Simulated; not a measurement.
Reactions of `[F][In]([F])[O]CC(F)(F)F`.

Gas-phase electronic energies from the program, PBE0-D4/def2-TZVP geometries. CBS: MP2 limit from def2 TZ/QZ plus the TZ coupled-cluster correction, frozen cores. This one scheme is used for every species, atoms too. DFT in def2-TZVPP. B3LYP here is the variant with VWN-RPA as its local correlation; programs differ in this. Open shells (•) are unrestricted, without spin–orbit coupling. Spin–orbit coupling would lower the free atoms: a little for C, F, O; strongly for In. Elements past krypton have def2 core potentials. For Br, In, Se, Te outer-core shells are correlated without core-valence functions, so the limit isn't a true one: a few kJ/mol of doubt a bond, and 10 to 20 or more in all where bonds break to atoms. Scalar relativity is left out up to krypton. Each species was taken in one conformer, which may not be the lowest. Close contacts that the SMILES don't draw, and that count in the energies: F···In 2.52 Å in `[F][In]([F])[O]CC(F)(F)F`.

```json
{"reaction": "`[F][In]([F])[O]CC(F)(F)F` + HCl → `[F][In]([F])[Cl]` + `OCC(F)(F)F`", "CCSD(T)/CBS(def2) (kJ/mol)": "?"}
{"reaction": "`[F][In]([F])[O]CC(F)(F)F` + H₂ → `[F][InH][F]` + `OCC(F)(F)F`", "CCSD(T)/CBS(def2) (kJ/mol)": "-2"}
{"reaction": "`[F][In]([F])[O]CC(F)(F)F` + `CC` → `CCC(F)(F)F` + `C[O][In]([F])[F]`", "CCSD(T)/CBS(def2) (kJ/mol)": "?"}
{"reaction": "`[F][In]([F])[O]CC(F)(F)F` → 2 C• + 5 F• + 2 H• + In• + O•", "CCSD(T)/CBS(def2) (kJ/mol)": "?"}
{"reaction": "`[F][In]([F])[O]CC(F)(F)F` + H₂Te → `FC(F)(F)[TeH]` + `C[O][In]([F])[F]`", "CCSD(T)/CBS(def2) (kJ/mol)": "70"}
{"reaction": "`[F][In]([F])[O]CC(F)(F)F` + H–F → `[F][In]([F])[F]` + `OCC(F)(F)F`", "CCSD(T)/CBS(def2) (kJ/mol)": "-1"}
{"reaction": "`[F][In]([F])[O]CC(F)(F)F` + HBr → `FC(F)(F)CBr` + `[OH][In]([F])[F]`", "CCSD(T)/CBS(def2) (kJ/mol)": "-12"}
{"reaction": "`[F][In]([F])[O]CC(F)(F)F` + H₂O → `OCC(F)(F)F` + `[OH][In]([F])[F]`", "CCSD(T)/CBS(def2) (kJ/mol)": "14"}
{"reaction": "`[F][In]([F])[O]CC(F)(F)F` + `C[SeH]` → `C[Se][In]([F])[F]` + `OCC(F)(F)F`", "CCSD(T)/CBS(def2) (kJ/mol)": "-85"}
{"reaction": "`[F][In]([F])[O]CC(F)(F)F` + H₂ → `C[O][In]([F])[F]` + `FC(F)F`", "CCSD(T)/CBS(def2) (kJ/mol)": "-12"}
```

Question: Fill in the missing values. (Best estimate.)

Answer: The calculation gave: `[F][In]([F])[O]CC(F)(F)F` + HCl → `[F][In]([F])[Cl]` + `OCC(F)(F)F`: -69.9 kJ/mol; `[F][In]([F])[O]CC(F)(F)F` + `CC` → `CCC(F)(F)F` + `C[O][In]([F])[F]`: +14.0 kJ/mol; `[F][In]([F])[O]CC(F)(F)F` → 2 C• + 5 F• + 2 H• + In• + O•: +4224.4 kJ/mol.

Largest T1 diagnostic: 0.018, for `[F][In]([F])[F]`.

Wall times of runs on species here (2 to 11 atoms): PBE0-D4/def2-TZVPP single point (20 runs), 0.05 to 4.2 s each on 2 to 4 threads, plus one NVIDIA H100 GPU for one of the runs; PBE0-D4/def2-TZVP relaxation (20 runs), 0.15 s to 1.8 min each on 2 to 4 threads, plus one NVIDIA H100 GPU for 2 of the runs; CCSD(T)/def2-TZVPP single point (20 runs), 0.1 s to 4.8 min each on 2 to 4 threads, plus one NVIDIA H100 GPU for 2 of the runs; PBE0-D4/def2-TZVP vibrational analysis (20 runs), 0.15 s to 3 min each on 2 to 4 threads, plus one NVIDIA H100 GPU for 2 of the runs. They ran on various AMD EPYC, Arm Neoverse and Intel Xeon processors (where recorded). Some hosts and some GPUs were shared with other jobs. The program was a development build.
